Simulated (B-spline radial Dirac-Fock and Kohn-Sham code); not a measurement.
## K-line shifts caused by a second vacancy in Bk⁺

System: the Bk⁺ ion, configuration [Rn] 5f8 6d1 7s1 (an excited configuration).

These are calculated numbers from an atomic code on a B-spline grid; the model is Dirac-Fock (average of configuration) total-energy differences with a finite nucleus, the Breit interaction including its frequency dependence, and self-energy and vacuum-polarisation corrections. Each two-hole energy is an average over J within one jj subconfiguration, not an observable level; in light atoms, where LS coupling holds, the j-resolved values are not observed lines, and for a K spectator the Kα1 hypersatellite is nearly forbidden. Electron correlation is not included.

Lines without a spectator: Kα2 (K-L2) 107178.7 eV, Kα1 (K-L3) 112114.7 eV, Kβ3 (K-M2) 125401.3 eV, Kβ1 (K-M3) 126563.8 eV. Shifts in eV with one spectator hole (a dash: not computed, or left out as unreliable):

```
spectator hole      Kα2      Kα1      Kβ3      Kβ1
        K (1s)  +1545.6  +1766.3  +2034.0  +2087.4
    L2 (2p1/2)   +225.6   +335.9        –   +562.1
    L3 (2p3/2)   +115.2   +146.9   +326.8        –
    M2 (3p1/2)        –    +59.2    +96.7   +116.6
    M3 (3p3/2)   +20.21        –    +63.1    +67.6
    M4 (3d3/2)    +5.46    +3.69        –        –
    M5 (3d5/2)    -1.07    +5.23        –        –
```
